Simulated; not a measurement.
Reaction (redistribution): `[CH3][Al]([NH2])[SiH2]F` + `CO[SiH](O)F` → `[CH3][Al]([OH])[SiH2]F` + `CO[SiH](N)F`

Gas-phase electronic energies from the program, PBE0-D4/def2-TZVP geometries. CCSD(T)/CBS adds triple-zeta CCSD(T) − MP2 to the extrapolated MP2 energy (def2 sets, frozen cores). DFT in def2-TZVPP. One conformer a species, not always the lowest.

Question: Is it downhill or uphill in electronic energy at CCSD(T)/CBS, and by how much? (Best estimate.)

Answer: The calculation gave: Nearly level: ΔE = +2.6 kJ/mol.

Question: What do these levels give: r2SCAN-D4, HF/def2-TZVPP, CCSD(T)/def2-TZVPP, HF/def2-QZVPP, SCS-MP2/def2-QZVPP, HF/CBS(def2)? (Best estimate.)

Answer: Computed: r2SCAN-D4 1.7, HF/def2-TZVPP 4.8, CCSD(T)/def2-TZVPP 3.6, HF/def2-QZVPP 5.0, SCS-MP2/def2-QZVPP 2.4, HF/CBS(def2) 5.0 kJ/mol.

Largest T1 diagnostic among the species: 0.012.

Wall-clock times of runs on species here: CCSD(T)/def2-TZVPP single point (4 runs), 45 s to 2.8 min each. They ran on 4 threads of Arm Neoverse V1 or Arm Neoverse V2 (where recorded). Some shared hosts; development build.
